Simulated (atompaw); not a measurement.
## Scattering properties, PAW (atompaw) potential for Co

Co, PAW, made with atompaw 4.2.0.5 (PBE, scalar-relativistic). Core [Ar], reference 3d7 4s1 4p1. Waves: 4s (bound): rc 2.10 bohr; 4s channel at 0.2 Ry: rc 3.00 bohr; 4p (bound): rc 3.00 bohr; 4p channel at 1.75 Ry: rc 3.00 bohr; 3d (bound): rc 1.50 bohr; 3d channel at 1.75 Ry: rc 1.50 bohr. Local part: bessel scheme, radius 2.00 bohr. Core correction: smooth core density matched at 2.20 bohr. Augmentation charge: gaussian compensation charge, radius 2.50 bohr; PAW radius 3.00 bohr; waves and projectors: custom polynom gramschmidtortho.

The phase is arctan(r·u′/u) with u = r·R(r), unwrapped; energies in Ry, scanned from -3 to 5 Ry. A pole is an energy at which the radial function vanishes at the test radius. The pseudo phase is shifted by a multiple of π to meet the all-electron one at the reference energy, and phase errors are pseudo minus all-electron; the curves can meet again beyond the range given. Levels narrower than the energy grid can be missing from the lists of poles.

| channel | radius (bohr) | reference energy (Ry) | poles, all-electron | poles, pseudo | unbroken range about the reference energy with phases within 0.05 rad | phase error 1 Ry above the reference energy (rad) |
| --- | --- | --- | --- | --- | --- | --- |
| s | 3.02 | -0.49 | 0.40 | 0.40, 4.24 | below 2.4 | -0.000 |
| p | 3.02 | -0.16 | 1.22 | 1.22 | below 3.4 | -0.000 |
| d | 3.02 | -0.74 | -0.69, 2.73 | -0.69, 2.74 | below 4.6 | +0.001 |

Phases in the p channel:

| E (Ry) | all-electron | pseudo |
| --- | --- | --- |
| -3.00 | 1.364 | 1.364 |
| -2.52 | 1.341 | 1.341 |
| -2.04 | 1.309 | 1.308 |
| -1.56 | 1.258 | 1.258 |
| -1.08 | 1.165 | 1.165 |
| -0.60 | 0.932 | 0.932 |
| -0.12 | -0.068 | -0.068 |
| 0.36 | -1.203 | -1.203 |
| 0.84 | -1.474 | -1.474 |
| 1.32 | -1.590 | -1.590 |
| 1.80 | -1.670 | -1.670 |
| 2.28 | -1.753 | -1.754 |
| 2.76 | -1.878 | -1.880 |
| 3.24 | -2.177 | -2.194 |
| 3.72 | -3.308 | -3.419 |
| 4.20 | -4.233 | -4.284 |
| 4.68 | -4.472 | -4.503 |

Run time: the atompaw run behind this needed 14 s of wall time on one thread (processor not recorded).
